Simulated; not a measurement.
Species: the plutonium ion Pu74+. Configuration: [Ar] 3d2.

All-electron calculation, scalar-relativistic Kohn-Sham, LB94 model potential, spin-polarised, spherical densities, finite nucleus; open shells are filled with parallel spins first (spin-orbit coupling, left out, can overturn this in heavy ions); Fermi nuclear charge, rms radius 5.8948 fm. Program: a radial shooting solver on a logarithmic mesh with Libxc functionals.

Energy parts (eV):
kinetic: 773447.75
electron-nucleus: -1457291.36
Hartree: 62899.53
(The LB94 potential has no energy functional, so no total or exchange-correlation energy is given.)

Orbitals (lengths in bohr, moments of r in powers of bohr):
| orbital | occ. | eigenvalue (eV) | <r^4> |
|---|---|---|---|
| 1s up | 1 | -128784.4 | 1.735e-07 |
| 1s down | 1 | -128784.9 | 1.736e-07 |
| 2s up | 1 | -29231.89 | 0.00002277 |
| 2s down | 1 | -29232.25 | 0.00002273 |
| 2p up | 3 | -25203.79 | 0.00002086 |
| 2p down | 3 | -25204.17 | 0.00002082 |
| 3s up | 1 | -11324.55 | 0.0006724 |
| 3s down | 1 | -11305.60 | 0.0006740 |
| 3p up | 3 | -10179.55 | 0.0007612 |
| 3p down | 3 | -10161.25 | 0.0007634 |
| 3d up | 2 | -9367.595 | 0.0005284 |
| 3d down | 0 | -9349.989 | 0.0005293 |
| 4s up | 0 | -5925.023 | 0.007908 |
| 4s down | 0 | -5918.026 | 0.007934 |
| 4p up | 0 | -5470.551 | 0.009236 |
| 4p down | 0 | -5463.980 | 0.009269 |

The highest occupied level is 3d up at -9367.6 eV. The electron density at the nucleus is 7.991e+06 e/bohr^3 (large components only). Summed over all electrons, <r^2> = 0.2396 bohr^2, which gives a Langevin (diamagnetic) susceptibility term of -0.19 x 10^-6 cm^3/mol. Spin moment in Bohr magnetons: 2.

The calculation behind this took 0.3 s on one thread (processor not recorded).
